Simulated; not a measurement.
Species: neutral mendelevium. Configuration: [Rn] 5f13 7s2.

All-electron calculation, Dirac Kohn-Sham, PBE, spin-unpolarised, spherical densities, point nucleus; open shells fill j = l - 1/2 first. Program: a radial shooting solver on a logarithmic mesh with Libxc functionals.

Energy parts (eV):
total: -975747.80
kinetic: 1275846.39
electron-nucleus: -2594907.21
Hartree: 358900.44
exchange-correlation: -15587.41

Orbitals (lengths in bohr, moments of r in powers of bohr; r(max) is where P^2 peaks):
| orbital | occ. | eigenvalue (eV) | <r> | r(max) |
|---|---|---|---|---|
| 1s1/2 | 2 | -146241.8 | 0.01177 | 0.006739 |
| 2s1/2 | 2 | -28329.19 | 0.04853 | 0.04172 |
| 2p1/2 | 2 | -27375.51 | 0.03875 | 0.02889 |
| 2p3/2 | 4 | -21205.33 | 0.05031 | 0.03909 |
| 3s1/2 | 2 | -7352.837 | 0.1271 | 0.1186 |
| 3p1/2 | 2 | -6923.444 | 0.1188 | 0.1092 |
| 3p3/2 | 4 | -5466.929 | 0.1395 | 0.1292 |
| 3d3/2 | 4 | -4821.253 | 0.1196 | 0.09856 |
| 3d5/2 | 6 | -4544.312 | 0.1255 | 0.1037 |
| 4s1/2 | 2 | -1968.478 | 0.2741 | 0.2629 |
| 4p1/2 | 2 | -1770.630 | 0.2712 | 0.2582 |
| 4p3/2 | 4 | -1373.454 | 0.3103 | 0.2959 |
| 4d3/2 | 4 | -1069.865 | 0.3037 | 0.2824 |
| 4d5/2 | 6 | -999.9463 | 0.3148 | 0.2927 |
| 4f5/2 | 6 | -599.8835 | 0.2971 | 0.2438 |
| 4f7/2 | 8 | -580.3459 | 0.3024 | 0.2482 |
| 5s1/2 | 2 | -452.5748 | 0.5560 | 0.5337 |
| 5p1/2 | 2 | -370.8529 | 0.5725 | 0.5445 |
| 5p3/2 | 4 | -267.1804 | 0.6547 | 0.6192 |
| 5d3/2 | 4 | -149.8210 | 0.7142 | 0.6539 |
| 5d5/2 | 6 | -134.5916 | 0.7423 | 0.6771 |
| 6s1/2 | 2 | -61.5848 | 1.230 | 1.119 |
| 6p1/2 | 2 | -37.4193 | 1.375 | 1.213 |
| 6p3/2 | 4 | -21.8907 | 1.676 | 1.440 |
| 5f5/2 | 6 | -6.3760 | 1.071 | 0.7971 |
| 5f7/2 | 7 | -4.2413 | 1.121 | 0.8147 |
| 7s1/2 | 2 | -4.1057 | 3.803 | 3.152 |

The highest occupied level is 7s1/2 at -4.106 eV. Summed over all electrons, <r^2> = 86.43 bohr^2, which gives a Langevin (diamagnetic) susceptibility term of -68.5 x 10^-6 cm^3/mol. The density falls to 0.001 e/bohr^3 at r = 4.98 bohr. For comparison, the ionisation energy in NIST's Atomic Spectra Database is 6.6 eV (semi-empirical). In exact Kohn-Sham theory the highest level is minus the ionisation energy, but local and semilocal functionals leave it too shallow, through self-interaction and a potential that decays too fast; potentials with the right tail come closer.

Beside tabulated values, note that spin-unpolarised runs miss the spin-polarisation part of the exchange energy of open shells.

Run time: the run behind this needed 0.26 s of wall time on one thread (processor not recorded).
